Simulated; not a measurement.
Reactions of `[SiH3][CH]1[CH2][GaH]1`.

Gas-phase electronic energies from the program, PBE0-D4/def2-TZVP geometries. CBS: MP2 limit from def2 TZ/QZ plus the TZ coupled-cluster correction, frozen cores. This one scheme is used for every species. DFT in def2-TZVPP. For Ga, Ge, Se outer-core shells are correlated without core-valence functions, which leaves a few kJ/mol of doubt a bond. Scalar relativity is left out up to krypton. Each species was taken in one conformer, which may not be the lowest.

```tsv
reaction	PBE-D4 (eV)	ωB97X-V (eV)	HF/CBS(def2) (eV)
`[SiH3][CH]1[CH2][GaH]1` + `NB[SeH]` → `[SiH3]NB[SeH]` + `[CH2]1[CH2][GaH]1`	0.43	-0.04	-0.14
`[SiH3][CH]1[CH2][GaH]1` + `CCSS` → `CCSS[SiH3]` + `[CH2]1[CH2][GaH]1`	0.17	-0.20	-0.15
`[SiH3][CH]1[CH2][GaH]1` + `O[Si]O` → `O[Si]O[SiH3]` + `[CH2]1[CH2][GaH]1`	-0.08	-0.62	-0.84
`[SiH3][CH]1[CH2][GaH]1` + `COB(F)OC` → `COB(F)O[SiH3]` + `C[CH]1[CH2][GaH]1`	-0.55	-1.03	-1.14
`[SiH3][CH]1[CH2][GaH]1` + `OC(O)(O)F` → `OC(O)(F)O[SiH3]` + `[CH2]1[CH2][GaH]1`	0.03	-0.52	-0.67
`[SiH3][CH]1[CH2][GaH]1` + `OBS` → `OBS[SiH3]` + `[CH2]1[CH2][GaH]1`	0.23	-0.12	-0.08
`[SiH3][CH]1[CH2][GaH]1` + `F[SiH](S)[GeH3]` → `F[SiH]([SiH3])S` + `[GeH3][CH]1[CH2][GaH]1`	0.32	0.30	0.28
`[SiH3][CH]1[CH2][GaH]1` + `OB[SiH3]` → `[SiH3]BO[SiH3]` + `[CH2]1[CH2][GaH]1`	0.09	-0.45	-0.67
```

Question: Give the CCSD(T)/CBS values in the same order. (An estimate is asked.)

Answer: Computed: 0.17, 0.01, -0.38, -0.88, -0.27, 0.09, 0.29, -0.22 eV.

Largest T1 diagnostic: 0.017, for `[SiH3][CH]1[CH2][GaH]1`.

Wall-clock times of runs on species here (5 to 13 atoms): PBE-D4/def2-TZVPP single point (20 runs), 0.65 to 12 s each; wB97X-V/def2-TZVPP single point (20 runs), 1.8 to 22 s each; PBE0-D4/def2-TZVP relaxation (20 runs), 5.5 s to 2 min each; PBE0-D4/def2-TZVP vibrational analysis (15 runs), 16 s to 9.5 min each. They ran on 2 to 4 threads of various AMD EPYC, Arm Neoverse and Intel Xeon processors (where recorded). Some hosts were shared, and the program was a development build.
